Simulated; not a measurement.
Values are calculated unless marked as measured or tabulated.
The nuclear charge of neutral seaborgium is varied continuously with 106 electrons held in [Rn] 5f14 6d4 7s2. Code: a radial shooting solver on a logarithmic mesh with Libxc functionals. Model: Dirac Kohn-Sham, LDA (Slater exchange, Perdew-Wang correlation), spin-unpolarised, spherical densities, point nucleus; open shells fill j = l - 1/2 first. By the Hellmann-Feynman theorem dE/dZ = E(electron-nucleus)/Z, the electronic potential at the nucleus.

Z,E (hartree),E(electron-nucleus)/Z (hartree),HOMO,e(HOMO) (eV),<r> HOMO (bohr)
105.8,-40599.7910,-1041.11,6d3/2,-2.579,2.365
105.9,-40704.0094,-1043.25,6d3/2,-3.369,2.320
106,-40808.4421,-1045.40,6d3/2,-4.191,2.279
106.1,-40913.0897,-1047.55,6d3/2,-5.043,2.241
106.2,-41017.9525,-1049.71,6d3/2,-5.922,2.206
106.3,-41123.0313,-1051.87,6d3/2,-6.828,2.174
106.4,-41228.3265,-1054.04,6d3/2,-7.759,2.143
106.5,-41333.8388,-1056.21,6d3/2,-8.713,2.114
106.6,-41439.5687,-1058.39,6d3/2,-9.691,2.087
106.7,-41545.5169,-1060.57,6d3/2,-10.692,2.062
106.8,-41651.6839,-1062.77,6d3/2,-11.713,2.037
106.9,-41758.0704,-1064.96,6d3/2,-12.756,2.014
107,-41864.6769,-1067.17,6d3/2,-13.818,1.992

The central difference of E at Z = 106 is -1045.401 hartree, to compare with the third column; the second derivative is -21.5 hartree.

Run times: 13 timed runs behind this took 0.33 to 0.36 s of wall time each (median 0.34 s), on one thread (processor not recorded).
